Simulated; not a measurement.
Values are calculated unless marked as measured or tabulated.
Ar I, 18 electrons, occupied as [He] 2s2 2p5.5 3s2 3p6 4s0.5 (fractional occupations, a model configuration).

Level of theory: scalar-relativistic Kohn-Sham, BLYP, spin-unpolarised, spherical densities, finite nucleus; Fermi nuclear charge, rms radius 3.4274 fm (a radial shooting solver on a logarithmic mesh with Libxc functionals).

Energy parts (hartree):
part                       energy
total                  -525.07301
kinetic                 527.88369
electron-nucleus      -1246.93350
Hartree                 224.31764
exchange-correlation    -30.34085

Orbitals (lengths in bohr, moments of r in powers of bohr; r(max) is where P^2 peaks):
[
 {"orbital": "1s", "occ.": "2", "eigenvalue (hartree)": "-115.6348", "r(max)": "0.05606", "<r>": "0.08571", "<1/r>": "17.70", "<r^4>": "0.0002518"},
 {"orbital": "2s", "occ.": "2", "eigenvalue (hartree)": "-11.49558", "r(max)": "0.3367", "<r>": "0.4104", "<1/r>": "3.587", "<r^4>": "0.07110"},
 {"orbital": "2p", "occ.": "5.5", "eigenvalue (hartree)": "-9.08254", "r(max)": "0.2781", "<r>": "0.3713", "<1/r>": "3.494", "<r^4>": "0.06138"},
 {"orbital": "3s", "occ.": "2", "eigenvalue (hartree)": "-1.05975", "r(max)": "1.141", "<r>": "1.355", "<1/r>": "1.031", "<r^4>": "7.684"},
 {"orbital": "3p", "occ.": "6", "eigenvalue (hartree)": "-0.52393", "r(max)": "1.230", "<r>": "1.556", "<1/r>": "0.8856", "<r^4>": "16.13"},
 {"orbital": "4s", "occ.": "0.5", "eigenvalue (hartree)": "-0.05536", "r(max)": "4.554", "<r>": "5.789", "<1/r>": "0.2226", "<r^4>": "2774"}
]

The highest occupied level is 4s at -1.506 eV. The density falls to 0.001 e/bohr^3 at r = 3.83 bohr.

The run behind this needed 0.1 s of wall time on one thread (processor not recorded).
